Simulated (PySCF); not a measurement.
Unknown compound

The spectra below were simulated for a compound C₇H₄FNO.

¹H NMR (400 MHz, computed): δ 7.59 (m, 1H), 7.14 (m, 1H), 7.11 (m, 1H), 7.09 (d, 1H).

¹³C{¹H} NMR (computed): δ 173.9 (C), 140.0 (C), 136.5 (CH), 127.9 (CH), 126.9 (C), 118.1 (CH), 117.8 (CH).

One conformer, no solvent, non-relativistic Hamiltonian. Geometry from GFN2-xTB; shieldings: GIAO PBE0/pcSseg-1; PySCF.

Chemical shifts δ = σref − σ; ¹H, ¹³C vs TMS, all at this level.

Q: Which candidate is it?
A. N#C[C@@]12C=C[C@@H]1[C@H](F)C2=O
B. Fc1cncc2occc12
C. O=C=Nc1cccc(F)c1
D. Fc1cccc2oncc12
E. Fc1cccc2cnoc12
F. C#CC(=C)c1conc1F

A: C. 

The formula gives 6 degrees of unsaturation (1 ring in the answer). 7 carbon signals for 7 carbons: no two carbons are equivalent. Carbon types of the structure: 3 × C, 4 × CH, which accounts for all hydrogens. δC 173.9: aromatic carbon bearing fluorine; an ipso carbon deshielded by its heteroatom. δC 140.0: aromatic carbon bearing nitrogen; an ipso carbon deshielded by its heteroatom. δC 136.5, 127.9, 118.1, 117.8: aromatic CH. δC 126.9: central carbon of a heterocumulene. δH 7.59, 7.14, 7.11, 7.09: hydrogen on an aromatic CH; it sits in the deshielding region of the aromatic ring current.

The others: C#CC(=C)c1conc1F has carbons computed at 180.6, 167.4, 133.8, 122.6, 116.0, 87.9, 85.8, with a different DEPT pattern; N#C[C@@]12C=C[C@@H]1[C@H](F)C2=O has carbons computed at 197.7, 152.2, 142.7, 117.4, 96.2, 57.0, 48.1; Fc1cncc2occc12 has carbons computed at 162.2, 159.5, 152.3, 135.4, 134.7, 129.5, 109.6; Fc1cccc2oncc12 has carbons computed at 172.8, 165.6, 146.0, 134.9, 118.7, 114.6, 110.8; Fc1cccc2cnoc12 has carbons computed at 158.4, 156.7, 149.4, 133.6, 129.7, 121.8, 120.7.

Splittings by ¹⁹F in the carbon and heteronuclear signals aren't shown, as no couplings were computed. Shifts are as computed. Against solution values, carbons near 30 ppm lie about +3 ppm off and those near 130 ppm about +5 ppm. Of 1211 compounds with measured shifts, 218 miss one by over three times the rms of a fit or turn the order of signals round; such compounds aren't used in these exercises. No couplings were computed; multiplicities are counted from neighbouring protons, with m where these are inequivalent, close in shift, in a saturated or five-membered ring or joined by F or P, and br s for small geminal =CH2 splittings.

Run times: 6 timed runs behind this (PBE0/pcSseg-1 NMR shielding; inputs of 14 atoms) took 31 to 50 s of wall time each (median 47 s), on one thread of Intel Xeon Platinum 8259CL or Intel Xeon Platinum 8488C (where recorded). Some hosts were shared with other jobs.
